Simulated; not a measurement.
Reactions of CH4O2SeSi (`O=C(O)[SiH2][SeH]`).

Isolated molecules relaxed with PBE0-D4/def2-TZVP; ΔE leaves out vibrations. CBS: MP2 limit from def2 TZ/QZ plus the TZ coupled-cluster correction, frozen cores. This one scheme is used for every species, atoms too. DFT in def2-TZVPP. Open shells (•) are unrestricted, without spin–orbit coupling. Spin–orbit coupling would lower the free atoms: a little for C, O, Si; clearly for Se. Bonds to Se are less sure, by a few kJ/mol each and by 10 to 20 or more in all where they break to atoms, as the def2 sets lack core-valence functions. Scalar relativity is left out up to krypton. One conformer a species, not always the lowest.

```
                                                                     reaction  CCSD(T)/CBS(def2) (kcal/mol)
                          `O=C(O)[SiH2][SeH]` + NH₃ → `N[SiH2][SeH]` + `O=CO`                             ?
`O=C(O)[SiH2][SeH]` + `O[SiH2][SiH3]` → `O=C(O)O[SiH2][SiH3]` + `[SiH3][SeH]`                          -3.3
                           `O=C(O)[SiH2][SeH]` → C• + 4 H• + 2 O• + Se• + Si•                         774.7
                           `O=C(O)[SiH2][SeH]` + NH₃ → `N[SiH2]C(=O)O` + H₂Se                           2.8
                      `O=C(O)[SiH2][SeH]` + `OCF` → `FCO[SiH2][SeH]` + `O=CO`                             ?
                               `O=C(O)[SiH2][SeH]` → `O=C(O)[SeH]` + `[SiH2]`                          73.9
                             `O=C(O)[SiH2][SeH]` → `O=[C]O`• + `[SiH2][SeH]`•                             ?
                 `O=C(O)[SiH2][SeH]` + `P[SeH]` → `P[Se][SiH2][SeH]` + `O=CO`                         -19.9
                   `O=C(O)[SiH2][SeH]` + H₂Se → `O=C(O)[SeH]` + `[SiH3][SeH]`                           3.1
                           `O=C(O)[SiH2][SeH]` + CH₄ → `C[SiH2]C(=O)O` + H₂Se                          15.1
```

(1) Fill in the missing values. (Estimate.)

Largest T1 diagnostic: 0.022, for `O=[C]O`•.

Answers

(1) The calculation gave: `O=C(O)[SiH2][SeH]` + NH₃ → `N[SiH2][SeH]` + `O=CO`: -16.1 kcal/mol; `O=C(O)[SiH2][SeH]` + `OCF` → `FCO[SiH2][SeH]` + `O=CO`: -25.8 kcal/mol; `O=C(O)[SiH2][SeH]` → `O=[C]O`• + `[SiH2][SeH]`•: +84.7 kcal/mol.

Wall times of runs on species here (3 to 12 atoms): PBE0-D4/def2-TZVPP single point (19 runs), 0.25 to 19 s each on 2 to 4 threads, plus one NVIDIA H100 GPU for one of the runs; CCSD(T)/def2-TZVPP single point (19 runs), 0.35 s to 7 min each on 2 to 4 threads, plus one NVIDIA H100 GPU for 2 of the runs; PBE0-D4/def2-TZVP relaxation (19 runs), 0.85 s to 3.4 min each on 2 to 4 threads, plus one NVIDIA H100 GPU for one of the runs; PBE0-D4/def2-TZVP vibrational analysis (15 runs), 0.9 s to 7.7 min each on 2 to 4 threads. They ran on various AMD EPYC, Arm Neoverse and Intel Xeon processors (where recorded). Some hosts and some GPUs were shared, and the program was a development build.
